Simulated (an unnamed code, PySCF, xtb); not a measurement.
Reaction R1 → P1, each structure at its B3LYP-D3(BJ)/def2-TZVP stationary point, reached from a drawn start; harmonic modes at that level show minima.
P1, C6H6 (SMILES C#CCC=C=C) (charge 0, multiplicity 1):
```xyz
12

C      2.65993     0.53573     0.31769
C      1.51757     0.14684    -0.16783
C      0.37095    -0.24173    -0.64147
C     -0.75453    -0.78412     0.21777
C     -1.99349    -0.03191     0.05074
C     -3.00381     0.59585    -0.10469
H      2.82165     1.56341     0.62360
H      3.49076    -0.15209     0.42911
H      0.18095    -0.18001    -1.70855
H     -0.45180    -0.77192     1.26656
H     -0.93857    -1.83114    -0.04657
H     -3.89951     1.15109    -0.23646
```
R1, C6H6 (SMILES c1ccccc1) (charge 0, multiplicity 1):
```xyz
12

C     -0.7949     1.1404     0.0331
C     -1.3845    -0.1157    -0.0577
C     -0.5896    -1.2561    -0.0908
C      0.7949    -1.1404    -0.0331
C      1.3845     0.1157     0.0577
C      0.5896     1.2561     0.0908
H     -1.4138     2.0283     0.0589
H     -2.4624    -0.2057    -0.1026
H     -1.0486    -2.2340    -0.1615
H      1.4138    -2.0283    -0.0589
H      2.4624     0.2057     0.1026
H      1.0486     2.2340     0.1615
```

```
level                                         reaction energy (kJ/mol)  minus MP2/CBS(cc-pVTZ, cc-pVQZ) + ΔCCSD(T)/cc-pVTZ
--------------------------------------------  ------------------------  --------------------------------------------------
GFN1-xTB                                                         326.4                                               -22.4
HF/cc-pVTZ                                                       340.0                                                -8.9
PBE-D3(BJ)/def2-TZVPP                                            362.1                                                13.2
BLYP-D4/def2-TZVPP                                               340.7                                                -8.2
r2SCAN/def2-TZVPP                                                369.9                                                21.0
B3LYP/def2-TZVPP                                                 343.8                                                -5.0
B3LYP-D3(BJ)/def2-TZVPP                                          354.1                                                 5.2
PBE0/def2-TZVPP                                                  373.0                                                24.2
M06-2X/def2-TZVPP                                                345.7                                                -3.1
B2PLYP-D4/def2-TZVPP                                             355.4                                                 6.6
MP2/cc-pVDZ                                                      384.0                                                35.1
MP2/cc-pVTZ                                                      373.1                                                24.3
SCS-MP2/cc-pVQZ                                                  347.9                                                -1.0
MP2/CBS(cc-pVTZ, cc-pVQZ) + ΔCCSD(T)/cc-pVTZ                     348.8                                                 0.0
```

 The comparison column counts from a level with limits of its own.

P less R. No zero-point or thermal terms. One arrangement of each flexible species, with no search for the lowest.

Cores are frozen in the correlated methods. CBS(a, b) extrapolates the correlation energy as X⁻³ and adds the Hartree–Fock energy of set b.

Programs: the unnamed code with Gaussian orbitals; PySCF for M06-2X and the D3/D4 terms; xtb for the GFN methods. Each number belongs to the level named beside it.
